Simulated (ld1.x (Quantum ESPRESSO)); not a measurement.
**Pseudopotential generation for iron (Fe): PAW, BLYP, scalar-relativistic.**

Input for ld1.x (Quantum ESPRESSO) 7.5:

```
&input
   title='Fe', zed=26., rel=1, dft='BLYP', iswitch=3,
   config='[Ar] 3d6 4s2 4p0',
   nld=3, rlderiv=1.85, eminld=-9.0, emaxld=5.0, deld=0.04
 /
 &inputp
   pseudotype=3, lpaw=.true., tm=.true., lloc=-1, rcloc=1.65,
   nlcc=.true., new_core_ps=.true., rcore=1.25,
   which_augfun='PSQ', rmatch_augfun=1.15,
   file_pseudopw='Fe.UPF', file_wfcaegen='ae.wfc', file_wfcncgen='nc.wfc', file_beta='beta', file_chi='chi', file_wfcusgen='us.wfc'
 /
6
3S  1  0   2.00   0.00  1.10  1.30  0.0
4S  2  0   2.00   0.00  1.10  1.30  0.0
3P  2  1   6.00   0.00  1.20  1.30  0.0
4P  3  1   0.00   0.00  1.20  1.30  0.0
3D  3  2   6.00   0.00  1.50  1.70  0.0
3D  3  2   0.00  -0.15  1.50  1.70  0.0
 &test
   configts(1)='3s2 3p6 3d6 4s2 4p0'
 /
```

Command:

```bash
ld1.x < Fe.in > Fe.out
```

Resulting log (shortened: banner, matrices, multipoles, cross overlaps and the repeated all-electron block are left out):

```
Program LD1 v.7.5
     --------------------------- All-electron run ----------------------------

     Fe
     scalar relativistic calculation

     atomic number is 26.00
     dft =BLYP   lsd =0 sic =0 latt =0  beta=0.20 tr2=1.0E-14
     Exchange-correlation= BLYP
                           (   1   3   1   3   0   0   0)
     mesh =1191 r(mesh) = 101.18024 a.u. xmin = -7.00 dx = 0.01250
     1 Ry =  13.60569312 eV, c = 137.03599908

     n l     nl                  e(Ry)          e(Ha)          e(eV)
     1 0     1S 1( 2.00)      -514.5799      -257.2899     -7001.2162
     2 0     2S 1( 2.00)       -60.2526       -30.1263      -819.7787
     2 1     2P 1( 6.00)       -51.3554       -25.6777      -698.7264
     3 0     3S 1( 2.00)        -6.8889        -3.4444       -93.7277
     3 1     3P 1( 6.00)        -4.3979        -2.1990       -59.8369
     3 2     3D 1( 6.00)        -0.5440        -0.2720        -7.4014
     4 0     4S 1( 2.00)        -0.3839        -0.1919        -5.2225
     4 1     4P 1( 0.00)        -0.0932        -0.0466        -1.2679

     final scf error:  3.6E-15 reached in  35 iterations

     Etot =   -2545.550880 Ry,   -1272.775440 Ha,  -34633.984098 eV

     Ekin =    2576.137097 Ry,    1288.068548 Ha,   35050.130783 eV
     Encl =   -6086.265138 Ry,   -3043.132569 Ha,  -82807.855738 eV
     Eh   =    1076.319755 Ry,     538.159878 Ha,   14644.076291 eV
     Exc  =    -111.742593 Ry,     -55.871297 Ha,   -1520.335435 eV

     normalization and overlap integrals

     s(1S/1S) =  1.000000  <r> =   0.0585  <r2> =    0.0046  r(max) =   0.0385
     s(2S/2S) =  1.000000  <r> =   0.2670  <r2> =    0.0842  r(max) =   0.2213
     s(2P/2P) =  1.000000  <r> =   0.2355  <r2> =    0.0682  r(max) =   0.1790
     s(3S/3S) =  1.000000  <r> =   0.8106  <r2> =    0.7592  r(max) =   0.6990
     s(3P/3P) =  1.000000  <r> =   0.8577  <r2> =    0.8690  r(max) =   0.7167
     s(3D/3D) =  1.000000  <r> =   1.1423  <r2> =    1.7701  r(max) =   0.7078
     s(4S/4S) =  1.000000  <r> =   2.9877  <r2> =   10.4284  r(max) =   2.3795
     s(4P/4P) =  1.000000  <r> =   4.5587  <r2> =   25.2762  r(max) =   3.3767

     ------------------------ End of All-electron run ------------------------

     --------------------- Generating PAW atomic setup --------------------

      Generating local potential from pseudized AE potential:
      Matching radius rcloc =   1.6500

      Local pseudo, rcloc= 1.635 Estimated cut-off energy=     9.24 Ry

      Computing core charge for nlcc:

       r > 1.26 : true rho core
      Core charge pseudized with two Bessel functions
      Integrated core pseudo-charge :   0.00
      Wfc-us  3S rcutus= 1.306  Estimated cut-off energy=    31.51 Ry
      Wfc-us  4S rcutus= 1.306  Estimated cut-off energy=    63.91 Ry
      Wfc-us  3P rcutus= 1.306  Estimated cut-off energy=    48.78 Ry
      Wfc-us  4P rcutus= 1.306  Estimated cut-off energy=    88.53 Ry
      Wfc-us  3D rcutus= 1.719  Estimated cut-off energy=    39.47 Ry
      Wfc-us  3D rcutus= 1.719  Estimated cut-off energy=    44.71 Ry

     Required augmentation: PSQ   radius:    1.150000

     Q pseudized with Bessel functions
     Expected ecutrho=     332.0197 due to l1=  1   l2=  2

     Estimated PAW energy = -329.253957 Ryd

     ------------------- End of pseudopotential generation -------------------

     Computing logarithmic derivative in   1.84167
     Computing logarithmic derivative in   1.84167
     Computing the partial wave expansion
     R is outside the sphere for l=    0 j= 0.00
     R is outside the sphere for l=    0 j= 0.00
     R is outside the sphere for l=    1 j= 0.00
     R is outside the sphere for l=    1 j= 0.00
     R is outside the sphere for l=    2 j= 0.00
     R is outside the sphere for l=    2 j= 0.00

     ---------------------- Testing the pseudopotential ----------------------

     Fe
     scalar relativistic calculation

     atomic number is 26.00   valence charge is 16.00
     dft = SLA  LYP  B88  BLYP   lsd =0 sic =0 latt =0  beta=0.20 tr2=1.0E-14
     mesh =1191 r(mesh) = 101.18024 xmin = -7.00 dx = 0.01250

     n l     nl             e AE (Ry)        e PS (Ry)    De AE-PS (Ry)
     1 0     3S   1( 2.00)       -6.88886       -6.88881       -0.00005
     2 1     3P   1( 6.00)       -4.39793       -4.39792       -0.00001
     3 2     3D   1( 6.00)       -0.54400       -0.54396       -0.00003
     2 0     4S   1( 2.00)       -0.38385       -0.38384       -0.00001
     3 1     4P   1( 0.00)       -0.09319       -0.09318       -0.00000

     eps = 9.2E-15  iter = 26

     Etot =   -2545.550880 Ry,   -1272.775440 Ha,  -34633.984098 eV
     Etotps =  -329.253954 Ry,    -164.626977 Ha,   -4479.728258 eV

     Ekin =     280.686198 Ry,     140.343099 Ha,    3818.930273 eV
     Encl =    -708.981213 Ry,    -354.490607 Ha,   -9646.180815 eV
     Ehrt =     210.783672 Ry,     105.391836 Ha,    2867.857963 eV
     Ecxc =    -111.742611 Ry,     -55.871306 Ha,   -1520.335679 eV
     (Ecc =      -0.001185 Ry,      -0.000593 Ha,      -0.016128 eV)

     ---------------------- End of pseudopotential test ----------------------
```

Generation and configuration tests took about 4.3 s on one core of a shared server CPU.

Transferability test of the new file with ld1.x, input:

```
&input
   title='Fe', zed=26., rel=1, dft='BLYP', iswitch=2,
   config='[Ar] 3d6 4s2 4p0'
 /
 &test
   file_pseudo='Fe.UPF', nconf=8,
   configts(1)='3s2 3p6 3d6 4s2 4p0',
   configts(2)='3s2 3p6 3d6 4s1 4p0',
   configts(3)='3s2 3p6 3d6 4s0 4p0',
   configts(4)='3s2 3p6 3d5 4s0 4p0',
   configts(5)='3s2 3p6 3d6.5 4s1.5 4p0',
   configts(6)='3s2 3p6 3d6 4s1.5 4p0',
   configts(7)='3s2 3p6 3d6 4s0 4p2',
   configts(8)='3s2 3p5 3d6 4s2 4p0'
 /
```

```bash
ld1.x < Fe.test.in > Fe.test.out
```

Pseudopotential blocks of its output, shortened (energy terms left out; the distinct warnings before each block abridged to one line each):

```
     ---------------------- Testing the pseudopotential ----------------------

     n l     nl             e AE (Ry)        e PS (Ry)    De AE-PS (Ry)
     1 0     3S   1( 2.00)       -6.88886       -6.88881       -0.00005
     2 1     3P   1( 6.00)       -4.39793       -4.39792       -0.00001
     3 2     3D   1( 6.00)       -0.54400       -0.54396       -0.00003
     2 0     4S   1( 2.00)       -0.38385       -0.38384       -0.00001
     3 1     4P   1( 0.00)       -0.09319       -0.09318       -0.00000

     eps = 8.1E-15  iter = 19

     Etot =   -2545.550880 Ry,   -1272.775440 Ha,  -34633.984099 eV
     Etotps =  -329.253954 Ry,    -164.626977 Ha,   -4479.728257 eV

     ---------------------- End of pseudopotential test ----------------------

          ---------------------- Testing the pseudopotential ----------------------

     n l     nl             e AE (Ry)        e PS (Ry)    De AE-PS (Ry)
     1 0     3S   1( 2.00)       -7.52008       -7.51996       -0.00013
     2 1     3P   1( 6.00)       -5.02987       -5.02735       -0.00252
     3 2     3D   1( 6.00)       -1.16935       -1.16917       -0.00018
     2 0     4S   1( 1.00)       -0.91225       -0.91228        0.00003
     3 1     4P   1( 0.00)       -0.54451       -0.54456        0.00005

     eps = 3.8E-15  iter = 47

     Etot =   -2544.909342 Ry,   -1272.454671 Ha,  -34625.255529 eV
     Etotps =  -328.612406 Ry,    -164.306203 Ha,   -4470.999558 eV
     dEtot_ae =       0.641538 Ry
     dEtot_ps =       0.641548 Ry,   Delta E=      -0.000010 Ry

     ---------------------- End of pseudopotential test ----------------------

          Warning: convergence not achieved
     Warning: n=2, l=1 expected 0 nodes, found 1
     ---------------------- Testing the pseudopotential ----------------------

     n l     nl             e AE (Ry)        e PS (Ry)    De AE-PS (Ry)
     1 0     3S   1( 2.00)       -8.25458       -8.25430       -0.00028
     2 1     3P   1( 6.00)       -5.76444       -5.75889       -0.00555  !
     3 2     3D   1( 6.00)       -1.89183       -1.89140       -0.00043
     2 0     4S   1( 0.00)       -1.50529       -1.50538        0.00009
     3 1     4P   1( 0.00)       -1.07194       -1.07212        0.00018

     eps = 4.2E-12  iter =201

     Etot =   -2543.705250 Ry,   -1271.852625 Ha,  -34608.873023 eV
     Etotps =  -327.408195 Ry,    -163.704098 Ha,   -4454.615432 eV
     dEtot_ae =       1.845630 Ry
     dEtot_ps =       1.845759 Ry,   Delta E=      -0.000129 Ry

     ---------------------- End of pseudopotential test ----------------------

          ---------------------- Testing the pseudopotential ----------------------

     n l     nl             e AE (Ry)        e PS (Ry)    De AE-PS (Ry)
     1 0     3S   1( 2.00)       -9.62480       -9.62639        0.00159
     2 1     3P   1( 6.00)       -7.11682       -7.13547        0.01866  !
     3 2     3D   1( 5.00)       -3.17520       -3.17718        0.00198
     2 0     4S   1( 0.00)       -2.32844       -2.32914        0.00069
     3 1     4P   1( 0.00)       -1.80488       -1.80450       -0.00038

     eps = 3.5E-15  iter = 26

     Etot =   -2541.189656 Ry,   -1270.594828 Ha,  -34574.646624 eV
     Etotps =  -324.892125 Ry,    -162.446063 Ha,   -4420.382551 eV
     dEtot_ae =       4.361224 Ry
     dEtot_ps =       4.361829 Ry,   Delta E=      -0.000605 Ry

     ---------------------- End of pseudopotential test ----------------------

          Warning: convergence not achieved
     ---------------------- Testing the pseudopotential ----------------------

     n l     nl             e AE (Ry)        e PS (Ry)    De AE-PS (Ry)
     1 0     3S   1( 2.00)       -6.70962       -6.70961       -0.00001
     2 1     3P   1( 6.00)       -4.22412       -4.21643       -0.00770  !
     3 2     3D   1( 6.50)       -0.39690       -0.39675       -0.00015
     2 0     4S   1( 1.50)       -0.34573       -0.34583        0.00010
     3 1     4P   1( 0.00)       -0.07681       -0.07688        0.00007

     eps = 1.1E-06  iter =201

     Etot =   -2545.602851 Ry,   -1272.801425 Ha,  -34634.691199 eV
     Etotps =  -329.305826 Ry,    -164.652913 Ha,   -4480.434018 eV
     dEtot_ae =      -0.051971 Ry
     dEtot_ps =      -0.051872 Ry,   Delta E=      -0.000098 Ry

     ---------------------- End of pseudopotential test ----------------------

          ---------------------- Testing the pseudopotential ----------------------

     n l     nl             e AE (Ry)        e PS (Ry)    De AE-PS (Ry)
     1 0     3S   1( 2.00)       -7.18996       -7.18988       -0.00008
     2 1     3P   1( 6.00)       -4.69944       -4.69822       -0.00122
     3 2     3D   1( 6.00)       -0.84286       -0.84277       -0.00010
     2 0     4S   1( 1.50)       -0.63838       -0.63839        0.00001
     3 1     4P   1( 0.00)       -0.30633       -0.30635        0.00001

     eps = 3.9E-15  iter = 37

     Etot =   -2545.296243 Ry,   -1272.648121 Ha,  -34630.519588 eV
     Etotps =  -328.999318 Ry,    -164.499659 Ha,   -4476.263755 eV
     dEtot_ae =       0.254637 Ry
     dEtot_ps =       0.254636 Ry,   Delta E=       0.000001 Ry

     ---------------------- End of pseudopotential test ----------------------

          ---------------------- Testing the pseudopotential ----------------------

     n l     nl             e AE (Ry)        e PS (Ry)    De AE-PS (Ry)
     1 0     3S   1( 2.00)       -7.12637       -7.12671        0.00034
     2 1     3P   1( 6.00)       -4.63574       -4.64445        0.00870  !
     3 2     3D   1( 6.00)       -0.77333       -0.77360        0.00027
     2 0     4S   1( 0.00)       -0.52822       -0.52834        0.00012
     3 1     4P   1( 2.00)       -0.19342       -0.19340       -0.00003

     eps = 8.5E-15  iter = 34

     Etot =   -2544.922755 Ry,   -1272.461378 Ha,  -34625.438031 eV
     Etotps =  -328.626398 Ry,    -164.313199 Ha,   -4471.189930 eV
     dEtot_ae =       0.628124 Ry
     dEtot_ps =       0.627556 Ry,   Delta E=       0.000569 Ry

     ---------------------- End of pseudopotential test ----------------------

          ---------------------- Testing the pseudopotential ----------------------

     n l     nl             e AE (Ry)        e PS (Ry)    De AE-PS (Ry)
     1 0     3S   1( 2.00)       -8.07385       -8.06184       -0.01200  !
     2 1     3P   1( 5.00)       -5.56730       -5.49999       -0.06731  !
     3 2     3D   1( 6.00)       -1.63507       -1.61809       -0.01698  !
     2 0     4S   1( 2.00)       -1.03874       -1.04248        0.00374
     3 1     4P   1( 0.00)       -0.62631       -0.62616       -0.00016

     eps = 7.0E-15  iter = 27

     Etot =   -2540.591640 Ry,   -1270.295820 Ha,  -34566.510202 eV
     Etotps =  -324.329213 Ry,    -162.164607 Ha,   -4412.723746 eV
     dEtot_ae =       4.959240 Ry
     dEtot_ps =       4.924741 Ry,   Delta E=       0.034499 Ry

     ---------------------- End of pseudopotential test ----------------------
```
